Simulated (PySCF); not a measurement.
Isomers C5H14OSi3:

A. SMILES [SiH3]C1([SiH3])C(OCC)=C[SiH2]1
B. `[SiH3]/C=C/[Si@@H](O[SiH3])C1CC1`
C. `InChI=1S/C5H14OSi3/c1-4(2)5(3-7)9-6-8/h3H,1,9H2,2,7-8H3/b5-3-`

Spectrum 1. ¹H NMR (400 MHz, computed): δ 7.09 (m, 1H), 6.87 (m, 1H), 5.29 (m, 1H), 5.17 (s, 3H), 4.27 (d, 3H), 0.72 (m, 1H), 0.60 (m, 1H), 0.48 (m, 1H), 0.25 (m, 1H), -0.38 (m, 1H). ¹³C{¹H} NMR (computed): δ 161.0 (CH), 149.0 (CH), 3.4 (CH2), 1.9 (CH2), -0.8 (CH).

Spectrum 2. ¹H NMR (400 MHz, computed): δ 4.55 (m, 2H), 4.12 (s, 6H), 4.00 (q, 2H), 3.91 (t, 1H), 1.47 (t, 3H). ¹³C{¹H} NMR (computed): δ 179.3 (C), 84.3 (CH), 66.3 (CH2), 16.8 (CH3), 13.0 (C).

Spectrum 3. ¹H NMR (400 MHz, computed): δ 7.04 (q, 1H), 5.37 (s, 2H), 5.05 (s, 3H), 5.01 (m, 1H), 4.97 (m, 1H), 4.28 (d, 3H), 1.85 (s, 3H). ¹³C{¹H} NMR (computed): δ 177.6 (C), 165.7 (C), 142.3 (CH), 116.3 (CH2), 26.3 (CH3).

Theoretical values (PySCF 2.14.0 with density-fitted response routines): geometry: GFN2-xTB, PBE0/pcSseg-1 with gauge-including orbitals. One computed conformer, non-relativistic Hamiltonian, averaged over atoms made equivalent by symmetry, fast rotation or ring inversion, in vacuum.

Shifts are taken against calculated references (same method and geometry level): ¹H (31.72 ppm), ¹³C (186.93 ppm) against TMS. Where no couplings were computed, multiplicities follow the n + 1 count of equivalent neighbours, and m marks all less simple cases (inequivalent or close neighbours, rings, F or P nearby). Shifts are as computed. Against solution values, carbons near 30 ppm lie about +3 ppm off and those near 130 ppm about +5 ppm. Of 1309 compounds with measured shifts, 239 miss one by over three times the rms of a fit or turn the order of signals round; such compounds aren't used in these exercises.

Question: Which spectrum belongs to which compound?

Answer: 1–B, 2–A, 3–C.

- Spectrum 1 (B): 5 ¹³C signals; δC 161.0 is an alkene CH; δC 149.0 is an alkene CH.
- Spectrum 2 (A): 5 ¹³C signals; δC 179.3 is an alkene carbon bearing oxygen; δC 84.3 is a β carbon of an enol-ether or enamine type C=C.
- Spectrum 3 (C): 5 ¹³C signals; δC 142.3 is an alkene CH; δC 116.3 is a terminal =CH2 carbon.

Timing: 3 timed runs behind this (PBE0/pcSseg-1 NMR shielding; inputs of 23 atoms) took 74 s to 2.3 min of wall time each, on one thread of Arm Neoverse N1 or Arm Neoverse V1. The hosts were shared, so the times are rough.
